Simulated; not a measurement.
Cf2+, 96 electrons, occupied as [Rn] 5f10.

Calculated with a radial shooting solver on a logarithmic mesh with Libxc functionals: scalar-relativistic Kohn-Sham, r2SCAN, spin-unpolarised, spherical densities, finite nucleus; meta-GGA in the generalised Kohn-Sham scheme; Fermi nuclear charge, rms radius 5.84 fm (estimated from 0.836 A^(1/3) + 0.57 fm).

Energy parts (eV):
| part | energy |
|---|---|
| total | -895694.50 |
| kinetic | 1082801.19 |
| electron-nucleus | -2293192.03 |
| Hartree | 329112.01 |
| exchange-correlation | -14415.67 |

Orbitals (lengths in bohr, moments of r in powers of bohr):
orbital  occ.  eigenvalue (eV)   <1/r>
1s          2        -135646.6   138.0
2s          2        -26047.41   32.60
2p          6        -21130.14   26.21
3s          2        -6734.154   11.95
3p          6        -5385.000   10.17
3d         10        -4322.486   9.353
4s          2        -1796.313   5.228
4p          6        -1355.471   4.527
4d         10        -948.7344   4.083
4f         14        -532.8365   3.740
5s          2        -420.6113   2.394
5p          6        -281.0448   2.047
5d         10        -143.0903   1.718
5f         10         -18.1584   1.144
6s          2         -71.6635   1.013
6p          6         -39.1869  0.7854
6d          0         -12.5673  0.4783
7s          0         -14.4245  0.3775

The highest occupied level is 5f at -18.158 eV. The density falls to 0.001 e/bohr^3 at r = 3.55 bohr.

Run on one thread of a shared host, so times are rough (Arm Neoverse N1): 0.23 s of CPU time, 0.23 s wall, 12 iterations on 2338 mesh points.
